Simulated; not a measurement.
Ra V, configuration [Hg] 6p4 (the NIST ground configuration). Method: Dirac Kohn-Sham, exchange-only LDA, spin-unpolarised, spherical densities, point nucleus; open shells fill j = l - 1/2 first; computed with a radial shooting solver on a logarithmic mesh with Libxc functionals.

Unscreened Slater integrals over Kohn-Sham orbitals (cm^-1). Large and small components are both included.

| integral | value |
|---|---|
| F0(6p3/2,6p3/2) | 98359 |
| F2(6p3/2,6p3/2) | 54265 |
| F0(6p3/2,6p1/2) | 103040 |
| G2(6p3/2,6p1/2) | 54398 |
| F0(6p3/2,6s1/2) | 107340 |
| G1(6p3/2,6s1/2) | 65146 |
| F0(6p3/2,5d5/2) | 119300 |
| F2(6p3/2,5d5/2) | 40287 |
| G1(6p3/2,5d5/2) | 12591 |
| G3(6p3/2,5d5/2) | 11926 |
| F0(6p1/2,6p1/2) | 108850 |
| F0(6p1/2,6s1/2) | 114330 |
| G1(6p1/2,6s1/2) | 78489 |
| F0(6p1/2,5d5/2) | 130020 |
| G3(6p1/2,5d5/2) | 17521 |
| F0(6s1/2,6s1/2) | 121070 |
| F0(6s1/2,5d5/2) | 141580 |
| G2(6s1/2,5d5/2) | 27519 |
| F0(5d5/2,5d5/2) | 196130 |
| F2(5d5/2,5d5/2) | 103840 |
| F4(5d5/2,5d5/2) | 70385 |

The calculation behind this needed 0.23 s of wall time on one thread (processor not recorded).
